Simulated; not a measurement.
Program: an electronic-structure code.

Input file:

```yaml
accuracy: low
crystal:
  lattice:
    - [10.38, 0.0, 0.0]
    - [-5.19, 8.989344, 0.0]
    - [0.0, 0.0, 11.06508]
  atoms:
    - { symbol: Tl, position: [0.0, 0.0, 0.0] }
    - { symbol: Tl, position: [0.1111111, 0.2222222, 0.25] }
    - { symbol: Tl, position: [0.0, 0.0, 0.5] }
    - { symbol: Tl, position: [0.1111111, 0.2222222, 0.75] }
    - { symbol: Tl, position: [0.0, 0.3333333, 0.0] }
    - { symbol: Tl, position: [0.1111111, 0.5555556, 0.25] }
    - { symbol: Tl, position: [0.0, 0.3333333, 0.5] }
    - { symbol: Tl, position: [0.1111111, 0.5555556, 0.75] }
    - { symbol: Tl, position: [0.0, 0.6666667, 0.0] }
    - { symbol: Tl, position: [0.1111111, 0.8888889, 0.25] }
    - { symbol: Tl, position: [0.0, 0.6666667, 0.5] }
    - { symbol: Tl, position: [0.1111111, 0.8888889, 0.75] }
    - { symbol: Tl, position: [0.3333333, 0.0, 0.0] }
    - { symbol: Tl, position: [0.4444444, 0.2222222, 0.25] }
    - { symbol: Tl, position: [0.3333333, 0.0, 0.5] }
    - { symbol: Tl, position: [0.4444444, 0.2222222, 0.75] }
    - { symbol: Tl, position: [0.3333333, 0.3333333, 0.0] }
    - { symbol: Tl, position: [0.4444444, 0.5555556, 0.25] }
    - { symbol: Tl, position: [0.3333333, 0.3333333, 0.5] }
    - { symbol: Tl, position: [0.4444444, 0.5555556, 0.75] }
    - { symbol: Tl, position: [0.3333333, 0.6666667, 0.0] }
    - { symbol: Tl, position: [0.4444444, 0.8888889, 0.25] }
    - { symbol: Tl, position: [0.3333333, 0.6666667, 0.5] }
    - { symbol: Tl, position: [0.4444444, 0.8888889, 0.75] }
    - { symbol: Tl, position: [0.6666667, 0.0, 0.0] }
    - { symbol: Tl, position: [0.7777778, 0.2222222, 0.25] }
    - { symbol: Tl, position: [0.6666667, 0.0, 0.5] }
    - { symbol: Tl, position: [0.7777778, 0.2222222, 0.75] }
    - { symbol: Tl, position: [0.6666667, 0.3333333, 0.0] }
    - { symbol: Tl, position: [0.7777778, 0.5555556, 0.25] }
    - { symbol: Tl, position: [0.6666667, 0.3333333, 0.5] }
    - { symbol: Tl, position: [0.7777778, 0.5555556, 0.75] }
    - { symbol: Tl, position: [0.6666667, 0.6666667, 0.0] }
    - { symbol: Tl, position: [0.7777778, 0.8888889, 0.25] }
    - { symbol: Tl, position: [0.6666667, 0.6666667, 0.5] }
    - { symbol: Tl, position: [0.7777778, 0.8888889, 0.75] }
basis:
  ecutwfc: 420.0
kpoints:
  mp_grid: { grid: [1, 1, 1] }
hamiltonian:
  xc: lda
scf:
  occupations: { method: fermi_dirac, width: 0.11 }
  lower_state_search: "off"
  max_iter: 5
md:
  timestep: 3
  n_steps: 25
  ensemble: nvt_langevin
  temperature: 300.0
  initial_velocities: maxwell_boltzmann
  seed: 974937
  friction: 0.02
```

Launched with:

```bash
$ dft run input.yaml --threads 4 --pin off --max-ram 10240MiB --backend cpu --events-out ev --progress --plain --runs-dir out
```

Problem. What happens when this is run?

Solution. No converged result was reached.

```
[...]
Error: did not converge after 5 iterations: dr2 = 2.26e-3 (threshold 3.60e-8), under the density mixer `msr1`, which `scf.mixing.algorithm: auto` chose by the deck's other keys (type `scf.mixing.algorithm: msr1` to keep it); raise `scf.max_iter`, which need not help a stalled SCF, or adjust the mixing (`scf.mixing`) or, under a smearing, its width (`scf.occupations.width`, in either direction: another width is another result); the deck sets no `scf.convergence.dr2_threshold`, so that threshold …
```

Cost: the LDA dynamics run behind this (36 atoms in its input) lasted 1.5 s of wall time on 4 threads of AMD EPYC 9R45 (Zen 5), with a peak memory of 1 GiB. The host was shared, so the time is rough. The program was a development build.
